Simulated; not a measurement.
Results of a calculation; reference values are marked as such.
Sg III, 104 electrons, occupied as [Rn] 5f14 6d2 7s1 7p1 (not the ground configuration).

Level of theory: scalar-relativistic Kohn-Sham, PBEsol, spin-polarised, spherical densities, finite nucleus; open shells are filled with parallel spins first (spin-orbit coupling, left out, can overturn this in heavy ions); Fermi nuclear charge, rms radius 5.97 fm (estimated from 0.836 A^(1/3) + 0.57 fm) (a radial shooting solver on a logarithmic mesh with Libxc functionals).

Energy parts (Ry):
part                        energy
total                  -80888.3201
kinetic                102457.9348
electron-nucleus      -211316.6577
Hartree                 29179.4836
exchange-correlation    -1209.0808

Orbitals (lengths in bohr, moments of r in powers of bohr; <r^-3> diverges for s and p1/2; r(90%) holds 90 % of the orbital's charge):
orbital  occ.  eigenvalue (Ry)  r(90%)  <r^-3>   <1/r>
1s up       1        -12176.62  0.0205       -   163.1
1s down     1        -12176.62  0.0205       -   163.1
2s up       1        -2414.933  0.0719       -   38.55
2s down     1        -2414.928  0.0719       -   38.55
2p up       3        -1883.125  0.0734   89180   29.09
2p down     3        -1883.120  0.0734   89180   29.09
3s up       1        -637.7808   0.174       -   13.93
3s down     1        -637.7788   0.174       -   13.93
3p up       3        -494.5782   0.189   22910   11.35
3p down     3        -494.5761   0.189   22910   11.35
3d up       5        -397.0082   0.179    2178   10.31
3d down     5        -397.0049   0.179    2178   10.31
4s up       1        -177.0674   0.362       -   6.107
4s down     1        -177.0631   0.362       -   6.107
4p up       3        -130.5983   0.403    6479   5.114
4p down     3        -130.5941   0.403    6479   5.114
4d up       5        -93.42521   0.425   576.1   4.596
4d down     5        -93.42039   0.425   576.1   4.596
4f up       7        -57.32049   0.421   134.5   4.249
4f down     7        -57.31601   0.421   134.5   4.250
5s up       1        -44.15706   0.712       -   2.866
5s down     1        -44.14792   0.712       -   2.866
5p up       3        -28.95082   0.821    1765   2.390
5p down     3        -28.94254   0.821    1764   2.390
5d up       5        -15.81619   0.957   134.7   2.023
5d down     5        -15.80679   0.957   134.8   2.023
5f up       7         -3.80714    1.33   19.75   1.521
5f down     7         -3.78155    1.32   19.91   1.528
6s up       1         -8.29464    1.53       -   1.245
6s down     1         -8.24810    1.52       -   1.250
6p up       3         -4.58932    1.95   297.4  0.9561
6p down     3         -4.49612    1.93   305.3  0.9664
6d up       2         -1.74964    2.98   11.94  0.6330
6d down     0         -1.57902    2.93   12.76  0.6473
6f up       0         -0.42844    7.45  0.2552  0.2445
7s up       1         -1.82217    3.66       -  0.4893
7s down     0         -1.61661    3.65       -  0.4910
7p up       1         -1.12587    4.80   43.44  0.3713
7d up       0         -0.55277    7.46   2.013  0.2465

The highest occupied level is 7p up at -15.318 eV. The configuration is held as typed, so some empty levels lie below it. The density falls to 0.001 e/bohr^3 at r = 4.46 bohr. The electron density at the nucleus is 2.338e+07 e/bohr^3 (large components only). Spin moment in Bohr magnetons: 4. Summed over all electrons, <r^2> = 67.33 bohr^2, which gives a Langevin (diamagnetic) susceptibility term of -53.3 x 10^-6 cm^3/mol. The spin density at the nucleus is 982 e/bohr^3 (1s 2, 2s -2, 3s 2, 4s 1, 5s 1, 6s -68, 7s 1045).

The calculation behind this needed 0.6 s on one thread (processor not recorded).
